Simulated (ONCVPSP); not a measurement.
# What one change does to a pseudopotential (Am, ONCV)

```json
{
  "Element": "Am (Z = 95)",
  "Generator": "ONCVPSP 4.0.1",
  "Type": "optimised norm-conserving Vanderbilt (ONCV)",
  "Functional": "LDA (Perdew-Zunger)",
  "Relativity": "fully relativistic",
  "Frozen core": "[Xe] 4f14 5d10 5f6",
  "Valence charge": "11",
  "Reference configuration": "6s2 6p6 6d1 7s0.5 (charge +1.5)",
  "Partial waves": "6s+7s: rc 2.20 bohr, ncon 4, nbas 7, qcut 4.5 1/bohr, 2 projectors; 6p: rc 2.90 bohr, ncon 4, nbas 7, qcut 4.7 1/bohr, 2 projectors, debl 1.4 Ha; 6d: rc 3.95 bohr, ncon 4, nbas 8, qcut 4.4 1/bohr, 2 projectors, debl 3.3 Ha",
  "Local potential": "polynomial inside 1.95 bohr (lpopt 5, dvloc0 3 Ha)",
  "Core correction": "Teter function, fcfact 1.75, rcfact 1.5"
}
```

Open shells are filled in proportion to 2j + 1.

In the p channel the program set the typed energies aside and used -1.204, 0.050 Ha (j = l + 1/2; the other j can differ).

Change: scalar-relativistic. In the p channel the program set the typed energies aside and used -1.304, 0.050 Ha.

Cutoffs: the cutoffs (Ha) at which the residual kinetic energy of the hardest occupied pseudo-wave falls to 1 and 0.1 mHa per electron; they do not see the model core or the augmentation charge, which bear on the density cutoff. Errors are all-electron minus pseudo energies relative to the spin-unpolarised reference configuration.

Q: Predict the effect on cutoff, ghosts and configuration errors.

A: The potential gets neither clearly harder nor softer (9.1 Ha and 19 Ha → 9.1 Ha and 19 Ha); the s channel sets the loose cutoff, while the largest relative change is in p, which becomes softer; of the 4 tests that both files solve, the error grows in 2 and shrinks in 2 by more than 15 % and 0.3 meV (median size 6.8 → 8.0 meV); neither file shows a bound ghost.

| quantity | base | changed |
| --- | --- | --- |
| cutoff, loose | 9.1 Ha | 9.1 Ha |
| cutoff, tight | 19 Ha | 19 Ha |
| loose cutoff by channel | s 9.1 Ha, p 7.2 Ha, d 5.4 Ha | s 9.1 Ha, p 5.9 Ha, d 5.2 Ha |
| bound ghosts | none | none |
| GHOST(+) flags under 300 eV | none | none |
| error for 6s2 6p6 6d1 7s2, meV [ΔE -13.02 → -13.01 eV] | +9.9 | +18 |
| error for 6s2 6p6 6d1 7s1, meV [ΔE -5.74 eV] | +1.6 | +4.9 |
| error for 6s2 6p6 6d1 7s0, meV [ΔE 7.21 eV] | +3.7 | 0.0 |
| error for 6s2 6p6 6d2 7s1, meV [ΔE -10.61 → -10.58 eV] | -18 | -11 |
| s: phases at 2.23 bohr within 0.05 rad from the reference energy up to (Ha; the scan ends near 5) | 3.8 | 3.8 |
| rms error of d²Exc/dni dnj with the model core, mHa | 6.51 | 3.87 |

The phases are scanned on a grid, which can step over a narrow ghost, so a range of agreement may be shorter than given.

Timing: of two timed runs behind this, the shorter took 5.5 s of wall time and the longer 8.3 s, on one thread (processor not recorded).
